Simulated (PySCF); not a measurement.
Rows and methods have been separated. Pair them.

Compound: C6H4ClF.
InChI=1S/C6H4ClF/c7-5-3-1-2-4-6(5)8/h1-4H

The closed-shell ground state was solved 5 times with PySCF (density fitting, gas phase), always with PBE0, in these basis sets: 6-31G, STO-3G, aug-cc-pVDZ, def2-SVP and pcSseg-0. Geometry: PBE0-D3(BJ)/def2-SVP; no solvent, vibrations or thermal averaging.

```json
{"row": "P", "total energy (Eh)": "-790.6108", "HOMO (eV)": "-7.25", "LUMO (eV)": "-0.88", "dipole (D)": "2.47"}
{"row": "Q", "total energy (Eh)": "-789.2941", "HOMO (eV)": "-7.44", "LUMO (eV)": "-0.84", "dipole (D)": "2.91"}
{"row": "R", "total energy (Eh)": "-781.3437", "HOMO (eV)": "-5.02", "LUMO (eV)": "2.13", "dipole (D)": "2.18"}
{"row": "S", "total energy (Eh)": "-790.4470", "HOMO (eV)": "-7.17", "LUMO (eV)": "-0.48", "dipole (D)": "2.98"}
{"row": "T", "total energy (Eh)": "-790.1775", "HOMO (eV)": "-7.15", "LUMO (eV)": "-0.68", "dipole (D)": "2.30"}
```

Which basis belongs to which row?

P = aug-cc-pVDZ, Q = pcSseg-0, R = STO-3G, S = 6-31G, T = def2-SVP. From the lowest total energy up: aug-cc-pVDZ (224 functions) 0 eV; 6-31G (84 functions) +4.46 eV; def2-SVP (136 functions) +11.79 eV; pcSseg-0 (84 functions) +35.83 eV; STO-3G (48 functions) +252.17 eV.

Wall times with 12 atoms in the input: PBE0/STO-3G NMR shielding, 4.9 s; PBE0/pcSseg-0 NMR shielding, 6.9 s; PBE0/6-31G NMR shielding, 11 s; PBE0/def2-SVP NMR shielding, 13 s; PBE0/aug-cc-pVDZ NMR shielding, 31 s. They ran on one thread (processor not recorded). The times give a sense of scale, and aren't a controlled comparison.
